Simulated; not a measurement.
Two members of one family (SiC nanocrystals, H-capped), computed with an electronic-structure code in the gas phase. Binding counts from free atoms in the multiplicity of their measured ground term, without zero-point energy. The structures are stationary points that may keep the symmetry of their start.

First: C8H24Si9, cut from zinc blende (singlet, charge 0, PBE-D4/def2-SVP geometry).

```
atom   x (Å)   y (Å)   z (Å)
  C1   0.263   2.961   2.057
  C2   2.089   1.370  -0.545
  C3  -0.604  -3.094   0.699
  C4   1.428  -1.594  -1.021
  C5   0.002  -0.101   1.287
  C6  -0.928   2.083  -0.691
  C7  -1.550  -0.943  -1.263
  C8   0.476   0.614  -3.018
 Si9   0.104   1.180   2.690
Si10  -0.429  -1.786   2.064
Si11   1.642  -0.258   0.322
Si12  -0.918   3.427   0.649
Si13   0.687   1.947  -1.686
Si14   1.031  -3.279  -0.248
Si15  -2.009  -2.613  -0.486
Si16   0.071  -1.073  -2.252
Si17  -1.381   0.401   0.071
 H18   0.083   3.647   2.914
 H19   1.310   3.141   1.731
 H20   2.998   1.190  -1.162
 H21   2.362   2.153   0.192
 H22  -0.857  -4.066   1.181
 H23   2.393  -1.678  -1.571
 H24  -1.736   2.355  -1.411
 H25  -2.368  -0.639  -1.956
 H26   1.407   0.537  -3.622
 H27  -0.338   0.898  -3.721
 H28   1.273   0.849   3.586
 H29  -1.155   1.082   3.516
 H30   0.654  -2.189   3.036
 H31  -1.723  -1.669   2.832
 H32   2.736  -0.663   1.281
 H33  -0.517   4.756   0.056
 H34  -2.310   3.572   1.211
 H35   1.015   3.284  -2.309
 H36   2.134  -3.700   0.694
 H37   0.904  -4.339  -1.314
 H38  -2.176  -3.663  -1.558
 H39  -3.313  -2.506   0.265
 H40  -0.066  -2.120  -3.333
 H41  -2.682   0.527   0.832
```

| level | HOMO (eV) | LUMO (eV) | gap (eV) | binding per atom (eV) |
| --- | --- | --- | --- | --- |
| PBE-D4/def2-SVP | -6.38 | -0.99 | 5.39 | 4.04 |
| r2SCAN-D4/def2-TZVP | -6.68 | -1.00 | 5.68 | 4.01 |
| B3LYP-D4/6-31G | -7.15 | 0.12 | 7.27 | 3.72 |
| PBE0-D4/def2-SVP | -7.55 | -0.22 | 7.33 | 4.02 |
| PBE0-D4/def2-TZVP | -7.56 | -0.48 | 7.08 | 4.01 |

Second: C9H24Si9, cut from wurtzite (singlet, charge 0, PBE-D4/def2-SVP geometry).

```xyz
42

Si    3.142    0.526   -1.939
C     2.870   -1.359   -1.910
C     1.719    1.344   -0.983
Si    0.052    0.936   -1.800
Si    1.296   -1.804   -0.950
C    -0.205   -0.961   -1.751
C    -1.373    1.766   -0.854
Si   -3.035    1.368   -1.682
Si   -1.805   -1.382   -0.820
C    -3.276   -0.523   -1.650
Si    1.702    0.742    0.820
C     1.421   -1.151    0.829
C     0.288    1.571    1.783
Si   -1.369    1.160    0.948
Si   -0.138   -1.578    1.826
C    -1.603   -0.741    0.955
Si    0.282    0.979    3.587
C     0.028   -0.909    3.592
H     3.163    1.035   -3.358
H     4.458    0.880   -1.296
H     2.787   -1.751   -2.946
H     3.741   -1.865   -1.440
H     1.858    2.450   -0.989
H     0.057    1.409   -3.233
H     1.101   -3.302   -0.938
H    -0.299   -1.336   -2.794
H    -1.210    2.867   -0.859
H    -3.034    1.876   -3.101
H    -4.153    2.055   -0.939
H    -2.016   -2.877   -0.808
H    -3.390   -0.911   -2.684
H    -4.207   -0.781   -1.103
H     3.023    1.062    1.477
H     2.293   -1.640    1.319
H     0.437    2.674    1.756
H    -2.499    1.811    1.707
H    -0.340   -3.074    1.853
H    -2.530   -0.984    1.522
H     1.590    1.338    4.247
H    -0.827    1.663    4.345
H     0.884   -1.411    4.093
H    -0.884   -1.173    4.169
```

Question: Estimate the same table for the second.

Answer: 
| level | HOMO (eV) | LUMO (eV) | gap (eV) | binding per atom (eV) |
| --- | --- | --- | --- | --- |
| PBE-D4/def2-SVP | -6.18 | -0.61 | 5.58 | 4.15 |
| r2SCAN-D4/def2-TZVP | -6.48 | -0.60 | 5.88 | 4.11 |
| B3LYP-D4/6-31G | -6.96 | 0.52 | 7.49 | 3.82 |
| PBE0-D4/def2-SVP | -7.35 | 0.18 | 7.53 | 4.13 |
| PBE0-D4/def2-TZVP | -7.36 | -0.12 | 7.23 | 4.12 |

Wall time of the runs with 41 to 42 atoms in the input: PBE-D4/def2-SVP single point (2 runs), 3.8 to 10 s each; PBE0-D4/def2-SVP single point (2 runs), 4 to 11 s each; B3LYP-D4/6-31G single point (2 runs), 4.2 to 14 s each; r2SCAN-D4/def2-TZVP single point (2 runs), 8 to 19 s each; PBE-D4/def2-SVP relaxation (2 runs), 16 to 17 s each; PBE0-D4/def2-TZVP single point (8 runs), 7 to 57 s each. They ran on one NVIDIA H100 GPU, with 2 threads of AMD EPYC 7R13. Launch command of the longest: `dft run in.yaml --threads 2 --pin off --events-out ev --progress --plain --max-ram 32768MiB --backend cuda --devices 0, --max-vram 18GiB`. Each time covers all that its run computed. The hosts and some GPUs were shared, and the program was a development build.
